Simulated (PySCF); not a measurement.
**Structure from NMR data**

The spectra below were simulated for a compound C3H9FO2Si2.

$^{1}$H NMR (500 MHz, computed): δ 5.94 (m, 1H), 5.20 (m, 1H), 5.08 (m, 1H), 4.91 (m, 1H), 4.89 (s, 3H), 2.96 (m, 1H), 2.87 (m, 1H).

$^{13}$C{$^{1}$H} NMR (computed): δ 102.7 (CH), 67.2 (CH), 37.3 (CH2).

- GFN2-xTB structure
- NMR shieldings at PBE0/pcSseg-1/GIAO
- code: PySCF 2.14.0 with density-fitted response routines
- in vacuum, no relativistic terms, one averaged value for each set of equivalent atoms, a single conformation

Scale: TMS for $^{1}$H, $^{13}$C (reference shieldings calculated alike).

Question: Which of these isomers gave the spectra?
A. F/C=C\O[SiH2]CO[SiH3]
B. F[SiH2][C@@H]1C[C@@H](O[SiH3])O1
C. COC(=O)[Si@H](F)[SiH2]C
D. F/C=C\O[SiH2]OC[SiH3]
E. C[C@@H](F)[Si@@H](C=O)O[SiH3]

Answer: B. 

- Rings plus π bonds: 1 (1 ring in the answer).
- 3 carbon signals for 3 carbons: no two carbons are equivalent.
- Carbon types of the structure: 2 × CH, 1 × CH2, leaving 5 H on heteroatoms.
- δC 102.7: sp3 carbon bearing two oxygens; 2 electronegative neighbours deshield it.
- δC 67.2: sp3 CH bonded to O and Si; the inductive effect lowers its shielding.
- δC 37.3: sp3 CH2 in a ring; aliphatic region, no heteroatom directly attached.
- δH 5.94: hydrogen on an sp3 carbon bearing two oxygens; its carbon carries O, which withdraws density.
- δH 4.91: hydrogen on an sp3 CH bonded to O and Si; its carbon carries O, which withdraws density.

The others: F/C=C\O[SiH2]OC[SiH3] would give 5 signals for carbon-bound and other non-exchanging H, not 7; COC(=O)[Si@H](F)[SiH2]C would give 5 signals for carbon-bound and other non-exchanging H, not 7; F/C=C\O[SiH2]CO[SiH3] would give 5 signals for carbon-bound and other non-exchanging H, not 7; C[C@@H](F)[Si@@H](C=O)O[SiH3] would give 5 signals for carbon-bound and other non-exchanging H, not 7.

Splittings by $^{19}$F in the carbon and heteronuclear signals aren't shown, as no couplings were computed. Shifts are as computed. Against solution values, carbons near 30 ppm lie about +3 ppm off and those near 130 ppm about +5 ppm. Of 1309 compounds with measured shifts, 239 miss one by over three times the rms of a fit or turn the order of signals round; such compounds aren't used in these exercises. Multiplicities follow the n + 1 count of equivalent neighbours, as no J values were calculated; m marks all less simple cases, F and P coupling included.

Time and hardware: 5 timed runs behind this (PBE0/pcSseg-1 NMR shielding; inputs of 17 atoms) took 25 to 72 s of wall time each (median 52 s), on one thread of various AMD EPYC and Arm Neoverse processors. The hosts were shared with other jobs.
